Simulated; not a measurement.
Reaction (redistribution): `FB(CCl)[SiH2]S` + `O[SiH2]CCl` → `FB(Cl)CCl` + `O[SiH2]C[SiH2]S`

Gas-phase electronic energies from the program, PBE0-D4/def2-TZVP geometries. CCSD(T)/CBS is the MP2 limit (def2-TZVPP, def2-QZVPP) plus CCSD(T) − MP2 in def2-TZVPP, frozen cores. DFT in def2-TZVPP. Each species was taken in one conformer, which may not be the lowest.

| level | ΔE (eV) |
| --- | --- |
| PBE-D4 | -1.82 |
| r2SCAN-D4 | -1.96 |
| PBE0-D4 | -1.90 |
| ωB97X-V | -1.90 |
| ωB97M-V | -1.97 |
| PBE | -1.84 |
| SCS-MP2/def2-TZVPP | -2.02 |
| CCSD/CBS(def2) | -1.96 |

What does CCSD(T)/CBS give? (Best estimate.)

The program gave: -1.94 eV. The listed levels differ from it by 0.12, -0.02, 0.04, 0.04, -0.03, 0.10, -0.08, -0.02 eV.

Largest T1 diagnostic among the species: 0.013.

From PBE to PBE0 (25 % exact exchange), in def2-TZVPP and without D4, ΔE moves by −0.08 eV. The D4 term adds +0.04 eV with B3LYP and +0.02 eV with PBE0; it sums over pairs of atoms, weighted by their polarisabilities, and B3LYP, whose exchange is more repulsive, gets the larger term.

B3LYP here is the variant with VWN-RPA as its local correlation; programs differ in this.

CCSD(T)/CBS has its own doubt, a few kJ/mol and more with outer-core shells, so smaller differences from it don't rank the levels.

Wall times of runs on species here (7 to 13 atoms): PBE-D4/def2-TZVPP single point (4 runs), 3 to 3.7 s each; CCSD(T)/def2-TZVPP single point (4 runs), 1.7 to 5.5 min each. They ran on 2 to 4 threads of Arm Neoverse V1 or Arm Neoverse V2. The hosts were shared, so the times are rough. The program was a development build.
